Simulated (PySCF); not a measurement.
C3H6FNO2.
SMILES: `F[C@@H](C(N)=O)OC`

Level: CAM-B3LYP/def2-SVPD in PySCF, non-relativistic, on one gas-phase PBE0-D3(BJ)/def2-SVP geometry that isn't relaxed in the solvent. The solvent is an IEF-PCM continuum (van der Waals radii × 1.2), and excitations are vertical TDDFT with non-equilibrium linear response and a frozen core. The model holds no explicit solvent molecules, cavitation or dispersion.

Gas-phase singlets (H = HOMO, L = LUMO):

```tsv
state	E (eV)	λ (nm)	f	leading configurations
S1	5.570	223	0.000	H→L 56%, H→L+1 38%
S2	7.393	168	0.098	H-1→L 50%, H-1→L+1 18%
S3	7.598	163	0.013	H-1→L+1 44%, H-1→L+2 37%
S4	7.838	158	0.143	H→L+1 38%, H→L 19%
S5	8.201	151	0.041	H-2→L 48%, H-2→L+1 46%
```

What are the lowest 5 singlets in benzene (ε = 2.271)?

```json
{"state": "S1", "E (eV)": "5.662", "λ (nm)": "219", "f": "0.001", "leading configurations": "H→L 84%, H→L+1 11%", "change by rank (eV)": "+0.092"}
{"state": "S2", "E (eV)": "7.296", "λ (nm)": "170", "f": "0.206", "leading configurations": "H-1→L 80%", "change by rank (eV)": "-0.097"}
{"state": "S3", "E (eV)": "7.752", "λ (nm)": "160", "f": "0.014", "leading configurations": "H-1→L+1 56%, H-1→L+2 33%", "change by rank (eV)": "+0.154"}
{"state": "S4", "E (eV)": "7.882", "λ (nm)": "157", "f": "0.111", "leading configurations": "H→L+1 59%, H→L+3 13%", "change by rank (eV)": "+0.044"}
{"state": "S5", "E (eV)": "8.073", "λ (nm)": "154", "f": "0.050", "leading configurations": "H-2→L 81%, H-2→L+1 13%", "change by rank (eV)": "-0.128"}
```

What are the lowest 5 singlets in water (ε = 78.36)?

| state | E (eV) | λ (nm) | f | leading configurations | change by rank (eV) |
| --- | --- | --- | --- | --- | --- |
| S1 | 5.774 | 215 | 0.001 | H→L 90% | +0.204 |
| S2 | 7.312 | 170 | 0.213 | H-1→L 85% | -0.081 |
| S3 | 7.892 | 157 | 0.007 | H-1→L+1 58%, H-1→L+2 16% | +0.294 |
| S4 | 7.927 | 156 | 0.045 | H→L+1 48%, H→L+2 12% | +0.089 |
| S5 | 7.943 | 156 | 0.089 | H-2→L 74%, H→L+1 11% | -0.258 |

The ground-state energy changes by -0.451 eV from gas to water. By how much does the total energy of gas-phase S2 change?

E(S2) = E(S0) + excitation energy, so it changes by -0.451 − 0.081 = -0.532 eV: it is lowered more than the ground state, which is what a red shift means. This is the vertical state, with the slow part of the continuum still set for S0.

How do the frontier levels move from gas to water?

```json
{"orbital": "LUMO+2", "gas (eV)": "1.63", "solvent (eV)": "1.99", "change (eV)": "+0.36"}
{"orbital": "LUMO+1", "gas (eV)": "1.25", "solvent (eV)": "1.42", "change (eV)": "+0.17"}
{"orbital": "LUMO", "gas (eV)": "1.08", "solvent (eV)": "1.03", "change (eV)": "-0.05"}
{"orbital": "HOMO", "gas (eV)": "-9.30", "solvent (eV)": "-9.57", "change (eV)": "-0.27"}
{"orbital": "HOMO-1", "gas (eV)": "-9.63", "solvent (eV)": "-9.67", "change (eV)": "-0.04"}
{"orbital": "HOMO-2", "gas (eV)": "-10.42", "solvent (eV)": "-10.21", "change (eV)": "+0.21"}
{"orbital": "HOMO-3", "gas (eV)": "-11.44", "solvent (eV)": "-11.28", "change (eV)": "+0.16"}
```

The HOMO–LUMO gap goes from 10.38 to 10.60 eV. Rows go by rank; for LUMO, LUMO+1 and LUMO+2 the atom shares or the degeneracy differ between the runs, so the row needn't follow one orbital.

On one thread of an Arm Neoverse N1, on a shared host, this took 51 s and 0.97 GiB of memory at its peak. This is the whole response run at CAM-B3LYP/def2-SVPD in water, SCF included.

Conformer computed: `[CH3:1][O:2][C@@H:3]([F:4])[C:5]([NH2:6])=[O:7]`: C1–O2–C3–F4 73°, O2–C3–C5–N6 -68°, H–N6–C5–C3 179°, H–N6–C5–C3 -1°.
